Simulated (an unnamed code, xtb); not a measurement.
PBE against B3LYP (VWN5) for CH3Cl2Si (SMILES C[Si](Cl)Cl), multiplicity 2. Each level is taken at its own relaxed geometries (xtb for GFN2-xTB; the unnamed code for the rest; where no basis is named, def2-TZVP; DFT functionals carry a dispersion term only where D3 is named).

The structure compared is the lowest at B3LYP (VWN5) among those that both levels reach and that pass the checks made (modes over 15 cm⁻¹, clear bonding, no singlet with degenerate open orbitals and, where defined, T1 under 0.022 for singlets or 0.03 for open shells and <S²> within 0.1 of the pure value). Its geometry at B3LYP (VWN5):

```xyz
7

C     -0.7580    -0.4429     0.1274
Si     0.9662    -0.0087    -0.4705
Cl     2.2055     0.2778     1.1706
Cl     0.8844     1.7510    -1.5696
H     -1.1441     0.3680     0.7503
H     -0.7294    -1.3607     0.7163
H     -1.4245    -0.5847    -0.7246
```
Charge 0, spin multiplicity 2.

| quantity | GFN2-xTB | PBE | B3LYP (VWN5) | PBE − B3LYP (VWN5) |
|---|---|---|---|---|
| mean Cl–Si bond (Å) | 2.040 | 2.078 | 2.076 | +0.002 |
| mean C–H bond (Å) | 1.087 | 1.099 | 1.092 | +0.008 |
| mean C–Si bond (Å) | 1.904 | 1.880 | 1.876 | +0.004 |
| highest mode (cm⁻¹) | 3056 | 3076 | 3122 | -46 |
| harmonic zero-point energy (kcal/mol) | 24.71 | 24.33 | 24.94 | -0.61 |

The ab initio and DFT runs are unrestricted. Only some starts were tried; other isomers or loose complexes may lie lower. Modes are matched by rank, not by symmetry. 

B3LYP (VWN5) is itself an approximate functional, so these are differences between two approximations. Differences are taken before rounding.
Like structures have the same bonds, angles within 12° and torsions within 30°; open shells and d-metal species must also agree within 0.045 Å and 12 % in the top mode, and such a diatomic may not be both longer by over 0.015 Å and stiffer by over 3 % at one level, to screen out the grossest mismatches of electronic state.
GFN2-xTB: This xTB method has no spin polarisation; the multiplicity only sets the occupations.
Bonds are judged by distance (1.2 times the sum of covalent radii, 1.32 for bridging hydrogen, 1.5 where pieces are held stiffly; atoms across a flat four-ring of two O, N, S or halogen bridges, and doubly bridged s-block atoms, are not joined).
